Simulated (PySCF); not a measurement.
**Er(Cp)3 at several levels of theory**

Computed with PySCF 2.14.0 (density fitting, no spin-orbit coupling) at the geometry relaxed with PBE0:

```xyz
31
Er(Cp)3 (singlet in the valence; each metal's 4f electrons, 11 of them, lie in its core potential, out of spins and levels)
Er    0.0000    0.0000    0.0000
C     2.4365   -1.2141    0.0000
C     2.4007   -0.3858   -1.1434
C     2.3911    0.9652   -0.7056
C     2.3911    0.9652    0.7056
C     2.4007   -0.3858    1.1434
H     2.4728   -2.3018    0.0000
H     2.4385   -0.7226   -2.1807
H     2.4058    1.8436   -1.3503
H     2.4058    1.8436    1.3503
H     2.4385   -0.7226    2.1807
C    -0.1668    2.7171    0.0000
C    -0.8662    2.2719   -1.1434
C    -2.0315    1.5882   -0.7056
C    -2.0315    1.5882    0.7056
C    -0.8662    2.2719    1.1434
H     0.7570    3.2924    0.0000
H    -0.5935    2.4731   -2.1807
H    -2.7995    1.1617   -1.3503
H    -2.7995    1.1617    1.3503
H    -0.5935    2.4731    2.1807
C    -2.2697   -1.5030    0.0000
C    -1.5344   -1.8861   -1.1434
C    -0.3597   -2.5534   -0.7056
C    -0.3597   -2.5534    0.7056
C    -1.5344   -1.8861    1.1434
H    -3.2298   -0.9906    0.0000
H    -1.8450   -1.7505   -2.1807
H     0.3937   -3.0053   -1.3503
H     0.3937   -3.0053    1.3503
H    -1.8450   -1.7505    2.1807
```

| level | basis | state | HOMO (eV) | gap (eV) | charge on Er1 (e) | population of f-type functions on Er1 (polarisation alone where 4f lies in the core) | dipole about the centre of mass (D) | largest force component (eV/Å) |
| --- | --- | --- | --- | --- | --- | --- | --- | --- |
| PBE0 | Er lcecp-1-SVP with ECP57, C def2-SVP, H def2-SVP | singlet | -5.63 | 4.29 | 0.68 | 0.04 | 0.00 | 0.01 |
| BLYP | the same | singlet | -4.48 | 2.46 | 0.13 | 0.04 | 0.00 | 0.55 |
| BP86 | the same | singlet | -4.78 | 2.55 | 0.34 | 0.04 | 0.00 | 0.37 |
| wB97X | the same | singlet | -7.72 | 8.14 | 0.60 | 0.04 | 0.00 | 0.10 |

In the lcecp rows the 4f levels are missing from HOMO and gap, and the state counts the valence alone.

Charges are Mulliken's, which hang on the basis. The relaxation used the grid (50, 194), these runs (75, 302) or, all-electron (x2c bases, spin-free X2C Hamiltonian), (99, 590).

(1) What does HF with Er lcecp-1-SVP with ECP57, C def2-SVP, H def2-SVP give here?

An lcecp potential fixes the number of 4f electrons, so in runs with it no electron can move into or out of that shell.

Results:

(1) state singlet, HOMO (eV) -7.35, gap (eV) 8.98, charge on Er1 (e) 1.24, population of f-type functions on Er1 (polarisation alone where 4f lies in the core) 0.04, dipole about the centre of mass (D) 0.00, largest force component (eV/Å) 0.43. Time: 27 s on 8 threads of Arm Neoverse V1 (shared host), from an already converged density.
